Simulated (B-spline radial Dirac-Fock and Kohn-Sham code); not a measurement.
How the binding energies of No⁸³⁺ add up

System: nobelium as No⁸³⁺ in the configuration 1s2 2s2 2p6 3s2 3p6 3d1; nuclear rms radius 5.8989 fm (A = 259).

These are calculated numbers from a radial finite-basis atomic code; the model is multi-electron Dirac-Fock with separately optimised hole states, Breit and Lamb-shift corrections added in first order. Electron correlation is not included. Energies are counted from the vacuum level.

All terms are in eV, carry their sign (relaxation lowers the binding energy) and add up to the binding energy; ⟨r⟩ is the mean radius of the orbital in the initial state.

```csv
subshell,−ε (Koopmans),relaxation,Breit,self-energy,vacuum polarisation,binding energy,⟨r⟩ (bohr)
K (1s),158090.3,-48.09,-694.26,-528.39,155.45,156975.0,0.012
L1 (2s),36933.7,-11.38,-90.76,-94.97,27.45,36764.0,0.047
L2 (2p1/2),36033.0,-15.71,-147.35,-14.54,4.85,35860.2,0.038
L3 (2p3/2),29447.2,-10.47,-68.55,-9.52,-0.65,29358.0,0.049
M1 (3s),14378.6,-1.49,-22.18,-24.84,7.25,14337.4,0.119
M2 (3p1/2),14008.5,-1.99,-35.99,-4.83,1.50,13967.2,0.111
M3 (3p3/2),12252.9,-1.29,-16.70,-3.33,-0.18,12231.4,0.128
"M4,5 (3d)",11646.0,-1.70,-10.16,0.34,-0.20,11634.3,0.114
```

For the deepest level, K (1s), the Breit terms make up -0.442 % of the binding energy, QED -0.238 % and orbital relaxation -0.031 %.

Spin-orbit splittings: 2p 6502.2 eV, 3p 1735.8 eV.

Going to the tabulated ground configuration of the next ion removes an electron from M4,5 (3d), computed at 11634.3 eV. NIST lists 11840 ± 190 eV as the ionisation energy of this species (theoretical), +205.74 eV from the computed value. Where a p, d or f shell is open in either ion the computed value averages over both j values and all terms, while the table refers to the lowest levels; that difference holds spin-orbit splitting (largest in heavy or highly charged ions), term energies where several electrons share open shells, and correlation, and it can reach 10 % or more.
